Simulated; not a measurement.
Reaction (formal exchange of groups at a B–N bond): `BN=CO` + `CF` → `BF` + `C/N=C/O`

Calculated with an electronic-structure code (gas phase, PBE0-D4/def2-TZVP geometries, no zero-point term in ΔE). CBS: MP2 limit from def2 TZ/QZ plus the TZ coupled-cluster correction, frozen cores. This one scheme is used for every species. Functionals use def2-TZVPP. B3LYP here is the variant with VWN-RPA as its local correlation; programs differ in this. HSE06 is defined as in plane-wave codes. One conformer a species, not always the lowest.

```tsv
level	ΔE (kcal/mol)	difference from CCSD(T)/CBS
LDA (SPW92)	-11.0	5.3
BLYP-D4	-11.6	4.7
PBE0-D4	-13.3	3.0
B3LYP-D4	-12.9	3.4
HSE06-D4	-13.2	3.1
ωB97M-V	-14.9	1.4
PBE-QIDH	-16.0	0.3
revPBE	-11.4	4.9
PBE0	-13.2	3.1
B3LYP	-12.6	3.7
r2SCANh	-13.5	2.8
r2SCAN0	-14.2	2.1
CCSD/def2-SVP	-17.3	-1.0
SCS-MP2/def2-TZVPP	-17.4	-1.1
MP2/def2-QZVPP	-17.5	-1.2
SCS-MP2/def2-QZVPP	-17.3	-1.0
CCSD(T)/CBS	-16.3	0
```

Largest T1 diagnostic among the species: 0.015.

Leaving LDA and LC-ωPBE aside and taking each functional with its dispersion term where it has one, the values, not all of them listed here, spread over 4.4 kcal/mol, from PBE-QIDH to PBE-D4. At CCSD(T), def2-SVP lies −0.9 kcal/mol from the extrapolated value and def2-TZVPP −0.4 kcal/mol.

CCSD(T)/CBS has its own doubt, a few kJ/mol and more with outer-core shells, so smaller differences from it don't rank the levels.

Wall times of runs on species here (4 to 9 atoms): HSE06-D4/def2-TZVPP single point (2 runs), 0.35 to 0.65 s each; CCSD(T)/def2-SVP single point (4 runs), 0.2 to 3.4 s each; PBE0-D4/def2-TZVP relaxation (4 runs), 1.9 to 36 s each; PBE0-D4/def2-TZVP vibrational analysis (4 runs), 2.1 s to 2 min each. They ran on 2 threads of Arm Neoverse N1 or Intel Xeon 6975P-C (where recorded). Some hosts were shared with other jobs. The program was a development build.
